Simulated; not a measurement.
The numbers below are computed, except where a source is named.
All-electron atom: Am in [Rn] 5f7 7s2 (the NIST ground configuration). Level of theory: Dirac Kohn-Sham, PBE, spin-unpolarised, spherical densities, finite nucleus; open shells fill j = l - 1/2 first; Fermi nuclear charge, rms radius 5.9048 fm (a radial shooting solver on a logarithmic mesh with Libxc functionals).

Normalised radial functions P(r) = r R(r) (large component), r in bohr:

r	6s1/2	6p1/2	6p3/2
0.0008552	0.0669	0.0111	0.0010
0.001393	0.0892	0.0172	0.0024
0.002251	0.1131	0.0271	0.0057
0.003638	0.1323	0.0436	0.0130
0.005927	0.1322	0.0711	0.0290
0.009579	0.0889	0.1119	0.0593
0.01548	-0.0175	0.1595	0.1071
0.02522	-0.1596	0.1767	0.1544
0.04075	-0.1847	0.0828	0.1295
0.06586	0.0634	-0.1448	-0.0456
0.1073	0.2813	-0.2236	-0.2178
0.1734	-0.1439	0.1699	0.0310
0.2802	-0.3059	0.2597	0.2970
0.4565	0.5091	-0.4355	-0.2554
0.7377	-0.0157	-0.0867	-0.2849
1.192	-1.0126	0.8812	0.6448
1.942	-0.5799	0.6893	0.7827
3.139	-0.0860	0.1641	0.2819
5.072	-0.0026	0.0110	0.0339
8.263	0.0000	0.0001	0.0008
13.35	0.0000	0.0000	0.0000

6s1/2: eigenvalue -50.157 eV, 5 radial nodes at r = 0.0145, 0.0602, 0.155, 0.340, 0.734 bohr, <r> = 1.39 bohr, 90 % of the charge inside 1.98 bohr. 6p1/2: eigenvalue -30.749 eV, 4 radial nodes at r = 0.0495, 0.147, 0.341, 0.766 bohr, <r> = 1.56 bohr, 90 % of the charge inside 2.26 bohr. 6p3/2: eigenvalue -20.235 eV, 4 radial nodes at r = 0.0598, 0.168, 0.383, 0.863 bohr, <r> = 1.83 bohr, 90 % of the charge inside 2.66 bohr.

Timing: the run behind this needed 0.28 s (wall time) on one thread (processor not recorded).
